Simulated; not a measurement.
Pd, 46 electrons, occupied as [Ar] 3d10 4s2 4p5 4d10 5d1 (not the ground configuration). Method: scalar-relativistic Kohn-Sham, PBE, spin-unpolarised, spherical densities, finite nucleus; Fermi nuclear charge, rms radius 4.5318 fm; computed with a radial shooting solver on a logarithmic mesh with Libxc functionals.

Unscreened Slater integrals over Kohn-Sham orbitals (hartree).

\begin{tabular}{lr}
integral & value \\ \hline
F0(5d,5d) & 0.086954 \\
F2(5d,5d) & 0.046708 \\
F4(5d,5d) & 0.030775 \\
F0(5d,4d) & 0.11227 \\
F2(5d,4d) & 0.0065720 \\
F4(5d,4d) & 0.0017440 \\
G0(5d,4d) & 0.0012831 \\
G2(5d,4d) & 0.0012911 \\
G4(5d,4d) & 0.00096091 \\
F0(5d,4p) & 0.11275 \\
F2(5d,4p) & 0.0042036 \\
G1(5d,4p) & 0.0018925 \\
G3(5d,4p) & 0.0012296 \\
F0(5d,4s) & 0.11287 \\
G2(5d,4s) & 0.0015472 \\
F0(4d,4d) & 0.63709 \\
F2(4d,4d) & 0.31180 \\
F4(4d,4d) & 0.20197 \\
F0(4d,4p) & 0.72952 \\
F2(4d,4p) & 0.35238 \\
G1(4d,4p) & 0.44026 \\
G3(4d,4p) & 0.26771 \\
F0(4d,4s) & 0.75264 \\
G2(4d,4s) & 0.31982 \\
F0(4p,4p) & 0.86971 \\
F2(4p,4p) & 0.45545 \\
F0(4p,4s) & 0.90858 \\
G1(4p,4s) & 0.61581 \\
F0(4s,4s) & 0.95373 \\
\end{tabular}

Derived for the open shells (J is the average intra-shell exchange parameter used in DFT+U). 4p: J = F2/5 = 0.09109 hartree. 5d: Racah B = F2/49 - 5 F4/441 = 0.0006043 hartree, C = 35 F4/441 = 0.002442 hartree, C/B = 4.04, F4/F2 = 0.659, J = (F2 + F4)/14 = 0.005535 hartree.

The calculation behind this took 0.13 s of wall time on one thread (processor not recorded).
